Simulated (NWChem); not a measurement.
System: CH₇InO; SMILES of its parts O.[CH3][InH2]

NWChem printed, in part:

```
             Northwest Computational Chemistry Package (NWChem) 7.3.0
             --------------------------------------------------------

 C1  symmetry detected

                             Geometry "geometry" -> ""
                             -------------------------

 Output coordinates in angstroms (scale by  1.889725989 to convert to a.u.)

  No.       Tag          Charge          X              Y              Z
 ---- ---------------- ---------- -------------- -------------- --------------
    1 In                  49.0000    -0.35422489     0.14488324     0.00004431
    2 H                    1.0000    -1.19549058    -0.35503320     1.42649733
    3 H                    1.0000    -1.20697035    -0.35364416    -1.41943702
    4 C                    6.0000     1.30149969     1.59273434    -0.00199057
    5 H                    1.0000     0.94221870     2.61430934     0.12092500
    6 H                    1.0000     1.84521933     1.52350566    -0.94349415
    7 H                    1.0000     1.98073738     1.36112522     0.81757868
    8 O                    8.0000     0.78441091    -2.05110696    -0.00427085
    9 H                    1.0000     0.49825013    -2.50845207     0.79415167
   10 H                    1.0000     0.40876937    -2.52863974    -0.75228230

 Effective nuclear repulsion energy (a.u.)     267.9491736366

                                Z-matrix (autoz)
                                --------

 Units are Angstrom for bonds and degrees for angles

      Type          Name      I     J     K     L     M      Value
      ----------- --------  ----- ----- ----- ----- ----- ----------
    1 Stretch                  1     2                       1.72986
    2 Stretch                  1     3                       1.72934
    3 Stretch                  1     4                       2.19948
    4 Stretch                  1     8                       2.47364
    5 Stretch                  4     5                       1.08987
    6 Stretch                  4     6                       1.08943
    7 Stretch                  4     7                       1.08936
    8 Stretch                  8     9                       0.96360
    9 Stretch                  8    10                       0.96367
   10 Bend                     1     4     5               111.63918
   11 Bend                     1     4     6               109.55263
   12 Bend                     1     4     7               109.19131
   13 Bend                     1     8     9               106.45154
   14 Bend                     1     8    10               105.17922
   15 Bend                     2     1     3               110.71614
   16 Bend                     2     1     4               123.85485
   17 Bend                     2     1     8                88.20867
   18 Bend                     3     1     4               124.06981
   19 Bend                     3     1     8                88.25960
   20 Bend                     4     1     8               103.76096
   21 Bend                     5     4     6               108.75720
   22 Bend                     5     4     7               108.66213
   23 Bend                     6     4     7               108.99499
   24 Bend                     9     8    10               106.98982
   25 Torsion                  2     1     4     5         -75.91423
   26 Torsion                  2     1     4     6         163.55480
   27 Torsion                  2     1     4     7          44.25725
   28 Torsion                  2     1     8     9          -4.22679
   29 Torsion                  2     1     8    10         109.08932
   30 Torsion                  3     1     4     5          89.52745
   31 Torsion                  3     1     4     6         -31.00352
   32 Torsion                  3     1     4     7        -150.30107
   33 Torsion                  3     1     8     9        -115.02176
   34 Torsion                  3     1     8    10          -1.70564
   35 Torsion                  4     1     8     9         120.25714
   36 Torsion                  4     1     8    10        -126.42675
   37 Torsion                  5     4     1     8        -173.12575
   38 Torsion                  6     4     1     8          66.34328
   39 Torsion                  7     4     1     8         -52.95427

                           NWChem Geometry Optimization
                           ----------------------------

 maximum gradient threshold         (gmax) =   0.000450
 rms gradient threshold             (grms) =   0.000300
 maximum cartesian step threshold   (xmax) =   0.001800
 rms cartesian step threshold       (xrms) =   0.001200
 fixed trust radius                (trust) =   0.300000
 source of zmatrix                         =   autoz

          -------------------
          Energy Minimization
          -------------------

 Using diagonal initial Hessian
 Scaling for Hessian diagonals: bonds = 1.00  angles = 0.25  torsions = 0.10

          --------
          Step   0

                                 NWChem DFT Module
                                 -----------------

 Summary of "ao basis" -> "ao basis" (spherical)
 ------------------------------------------------------------------------------
       Tag                 Description            Shells   Functions and Types
 ---------------- ------------------------------  ------  ---------------------
 In                         def2-svp                10       26   4s4p2d
 H                          def2-svp                 3        5   2s1p
 C                          def2-svp                 6       14   3s2p1d
 O                          def2-svp                 6       14   3s2p1d

[...]

      ----------------------
      Optimization converged
      ----------------------

  Step       Energy      Delta E   Gmax     Grms     Xrms     Xmax
  ---- ---------------- -------- -------- -------- -------- --------
@   11    -307.41946040 -1.3D-07  0.00005  0.00001  0.00033  0.00091
                                     ok       ok       ok       ok

                                Z-matrix (autoz)
                                --------

 Units are Angstrom for bonds and degrees for angles

[...]

 Rotational Constants
 --------------------
 A=   0.260561 cm-1  (  0.374881 K)
 B=   0.135825 cm-1  (  0.195417 K)
 C=   0.096795 cm-1  (  0.139263 K)

 Temperature                      =   298.15K
 frequency scaling parameter      =   1.0000

 Zero-Point correction to Energy  =   44.847 kcal/mol  (  0.071468 au)
 Thermal correction to Energy     =   49.786 kcal/mol  (  0.079339 au)
 Thermal correction to Enthalpy   =   50.378 kcal/mol  (  0.080282 au)

 Total Entropy                    =   87.608 cal/mol-K
   - Translational                =   40.907 cal/mol-K (mol. weight = 149.9538)
   - Rotational                   =   25.646 cal/mol-K (symmetry #  =        1)
   - Vibrational                  =   21.054 cal/mol-K

 Cv (constant volume heat capacity) =   25.139 cal/mol-K
   - Translational                  =    2.979 cal/mol-K
   - Rotational                     =    2.979 cal/mol-K
   - Vibrational                    =   19.180 cal/mol-K

[normal modes left out]

 ----------------------------------------------------------------------------
 Normal Eigenvalue ||           Projected Infra Red Intensities
  Mode   [cm**-1]  || [atomic units] [(debye/angs)**2] [(KM/mol)] [arbitrary]
 ------ ---------- || -------------- ----------------- ---------- -----------
    1       -0.000 ||    0.003366           0.078         3.281       0.544
    2       -0.000 ||    0.000222           0.005         0.217       0.036
    3        0.000 ||    0.000226           0.005         0.220       0.037
    4        0.000 ||    0.002456           0.057         2.395       0.397
    5        0.000 ||    0.000539           0.012         0.526       0.087
    6        0.000 ||    0.000156           0.004         0.152       0.025
    7       36.149 ||    0.000109           0.003         0.107       0.018
    8       94.804 ||    0.004944           0.114         4.819       0.799
    9      105.341 ||    0.050677           1.169        49.403       8.195
   10      236.134 ||    0.019817           0.457        19.319       3.205
   11      244.278 ||    0.010228           0.236         9.971       1.654
   12      351.621 ||    0.038141           0.880        37.181       6.167
   13      365.321 ||    0.333402           7.692       325.017      53.912
   14      496.666 ||    0.049117           1.133        47.882       7.942
   15      546.174 ||    0.013541           0.312        13.201       2.190
   16      553.045 ||    0.044910           1.036        43.781       7.262
   17      624.806 ||    0.200971           4.637       195.917      32.498
   18      705.737 ||    0.113027           2.608       110.185      18.277
   19      728.761 ||    0.087241           2.013        85.047      14.107
   20     1183.613 ||    0.001268           0.029         1.236       0.205
   21     1431.352 ||    0.000399           0.009         0.389       0.065
   22     1433.382 ||    0.001459           0.034         1.422       0.236
   23     1617.179 ||    0.071471           1.649        69.673      11.557
   24     1710.323 ||    0.407278           9.396       397.034      65.858
   25     1726.309 ||    0.185907           4.289       181.231      30.062
   26     3060.844 ||    0.012393           0.286        12.081       2.004
   27     3165.943 ||    0.007968           0.184         7.768       1.288
   28     3179.522 ||    0.007314           0.169         7.130       1.183
   29     3845.107 ||    0.071010           1.638        69.224      11.483
   30     3943.521 ||    0.115700           2.669       112.790      18.709
 ----------------------------------------------------------------------------
```

Level: PBE0/def2-SVP with def2 effective core potentials on In. def2 effective core potentials on In; no spin-orbit coupling.

### Question
Reconstruct the input file.

### Answer
Several could match; the one computed here: the input that was run:
```
start job
memory heap 200 mb stack 900 mb global 1100 mb
geometry units angstroms
  In    -0.315313     0.025792     0.042458
  H     -0.720531    -0.463665     1.651384
  H     -1.141919    -0.951201    -1.120658
  C      0.728316     1.900358    -0.441837
  H      0.063736     2.760989    -0.367984
  H      1.121260     1.847241    -1.456542
  H      1.556409     2.038822     0.252274
  O      1.491006    -1.664036     0.066459
  H      1.496348    -2.045233     0.951440
  H      1.197197    -2.356029    -0.536440
end
basis spherical
  * library def2-svp
end
ecp
  In library def2-ecp
end
dft
  xc pbe0
  iterations 150
end
driver
  maxiter 120
end
task dft optimize
dft
  grid fine
  convergence energy 1d-8 density 1d-7
end
task dft freq numerical
```
